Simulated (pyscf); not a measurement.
One four-centre exchange on the singlet surface with elements of a group swapped. ωB97M-D3(BJ)/def2-TZVP, kJ/mol, from the separated reactants. Single points on ωB97X-D3(BJ)/def2-SVP structures (PySCF, gas phase).

```
step                                                                         barrier  reaction energy  imaginary mode (i cm⁻¹)
---------------------------------------------------------------------------  -------  ---------------  -----------------------
`[SbH3]` + `[Cl][Ge][Cl]` [singlet] -> `[Cl][SbH2]` + `[Cl][GeH]` [singlet]        ?                ?                      342
`[BiH3]` + `[Cl][Ge][Cl]` [singlet] → `[Cl][BiH2]` + `[Cl][GeH]` [singlet]      51.1            +70.6                      335
```

Q: Some entries are withheld; supply them.

A: 
- `[SbH3]` + `[Cl][Ge][Cl]` [singlet] -> `[Cl][SbH2]` + `[Cl][GeH]` [singlet], barrier: 78.3
- `[SbH3]` + `[Cl][Ge][Cl]` [singlet] -> `[Cl][SbH2]` + `[Cl][GeH]` [singlet], reaction energy: +82.7

Row 1: On the reactant side the descent ends in a complex, 29.6 kJ/mol under the separated species and 82.3 kJ/mol under the saddle at ωB97X-D3(BJ)/def2-TZVP. On the product side the descent ends in an adduct with a Cl–Ge contact, 58.5 kJ/mol under the separated species and 32.7 kJ/mol under the saddle at ωB97X-D3(BJ)/def2-TZVP. Row 2: On the reactant side the descent ends in a bound adduct, 45.8 kJ/mol under the separated species and 63.9 kJ/mol under the saddle at ωB97X-D3(BJ)/def2-TZVP. On the product side the descent ends in an adduct with a Cl–Ge contact, 80.5 kJ/mol under the separated species and 35.4 kJ/mol under the saddle at ωB97X-D3(BJ)/def2-TZVP. Each row is the saddle that its search found. Elements up to Kr have no core potential and no relativistic terms here. Elements past Kr carry the def2 core potentials, without spin-orbit coupling.
